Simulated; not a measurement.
Born–Oppenheimer molecular dynamics of CH$_{4}$BFSi (8 atoms, charge 0, multiplicity 1). It goes on from the last frame of an earlier run, with new velocities.

These are results of an electronic-structure code, UKS BHLYP-D4/6-31G, not measurements.

```
ensemble             : NVT, Langevin thermostat
time step            : 0.5 fs
steps asked          : 166
set temperature      : 400 K
friction             : 0.005 /fs
temperature schedule : 41 steps to 400 K, then 125 steps to 800 K
seed                 : 869066
```

First frame:

```xyz
8
Properties=species:S:1:pos:R:3
B -0.069 1.872 -0.325
Si 0.840 0.100 -0.452
C 0.132 -1.188 0.346
F -1.104 -0.955 0.919
H -0.824 2.109 0.532
H -0.225 2.814 -1.107
H 2.096 -0.313 -0.886
H 0.349 -2.228 0.537
```

What does the run give?

All steps were run.

```
steps done                                               : 166
time covered                                             : 83 fs
mean temperature over the second half                    : 396 K
spread of the potential energy over the second half      : 10.0 meV per atom
mean potential energy of the second half above the start : -33.0 meV per atom
```

The schedule's set-point averaged 667 K over the second half and the system 396 K, so it lags behind the ramp. A run of 0.083 ps of so small a system gives no equilibrium averages. Limits of this set-up: no polarisation functions.

What happens to the structure?

The same pairs are bonded in the first frame and the last. Pairs count as bonded within 1.25 times the sum of covalent radii (0.12 Å more for H–H). This is one draw of velocities; another would differ in detail.

How do temperature and energy run in time?


| time (fs) | T (K) | potential energy less start (eV) |
| --- | --- | --- |
| 0.0 | 350 | 0.000 |
| 2.5 | 513 | -0.185 |
| 5.0 | 632 | -0.347 |
| 7.5 | 579 | -0.321 |
| 10.0 | 402 | -0.166 |
| 12.5 | 520 | -0.270 |
| 15.0 | 414 | -0.206 |
| 17.5 | 493 | -0.300 |
| 20.0 | 607 | -0.403 |
| 22.5 | 372 | -0.236 |
| 25.0 | 466 | -0.338 |
| 27.5 | 432 | -0.321 |
| 30.0 | 424 | -0.288 |
| 32.5 | 460 | -0.380 |
| 35.0 | 368 | -0.261 |
| 37.5 | 361 | -0.267 |
| 40.0 | 324 | -0.265 |
| 42.5 | 357 | -0.249 |
| 45.0 | 308 | -0.197 |
| 47.5 | 258 | -0.166 |
| 50.0 | 303 | -0.201 |
| 52.5 | 317 | -0.199 |
| 55.0 | 402 | -0.285 |
| 57.5 | 402 | -0.322 |
| 60.0 | 433 | -0.353 |
| 62.5 | 590 | -0.475 |
| 65.0 | 488 | -0.341 |
| 67.5 | 401 | -0.242 |
| 70.0 | 369 | -0.227 |
| 72.5 | 291 | -0.139 |
| 75.0 | 464 | -0.274 |
| 77.5 | 516 | -0.296 |
| 80.0 | 486 | -0.282 |
| 82.5 | 445 | -0.241 |

The run took 4.9 min on 1 thread of Intel(R) Xeon(R) 6975P-C (Granite Rapids), with other jobs on the host, peak memory 0.16 GiB.
